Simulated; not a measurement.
Excited configurations of the protactinium ion Pa3+: one electron is placed in a higher orbital outside [Rn] 5f1. The ground configuration is [Rn] 5f2. All-electron calculation, scalar-relativistic Kohn-Sham, PBE, spin-polarised, spherical densities, finite nucleus; open shells are filled with parallel spins first (spin-orbit coupling, left out, can overturn this in heavy ions); Fermi nuclear charge, rms radius 5.6995 fm. Program: a radial shooting solver on a logarithmic mesh with Libxc functionals. Excitation = E - E(ground); binding = E(ion) - E, where the ion is the core of charge +4; n* = 4/sqrt(2 binding) in atomic units, and the quantum defect is n - n*.

outer orbital  excitation (eV)  binding (eV)  quantum defect  eigenvalue (eV)  <r> (bohr)
6d                       3.464        27.988           3.211          -23.764       2.510
6f                      17.950        13.503           1.985          -11.475       4.690
7s                       4.668        26.785           4.149          -23.660       3.235
7p                      10.723        20.730           3.759          -18.291       3.927
7d                      16.998        14.454           3.119          -12.792       5.230
7f                      22.498         8.955           2.070           -7.840       7.969

The Delta-SCF ionisation energy is 31.453 eV (NIST Atomic Spectra Database: 30.9 eV, semi-empirical). Self-interaction in the functional shifts the binding energies and quantum defects, so they are the method's values and not measured ones. Open shells are spherical and high-spin; term and fine-structure splittings are not resolved. Spin-orbit splitting is averaged out at the scalar-relativistic level.

Timing: 8 timed runs behind this needed 0.33 to 0.4 s of wall time each (median 0.35 s), on one thread (processor not recorded).
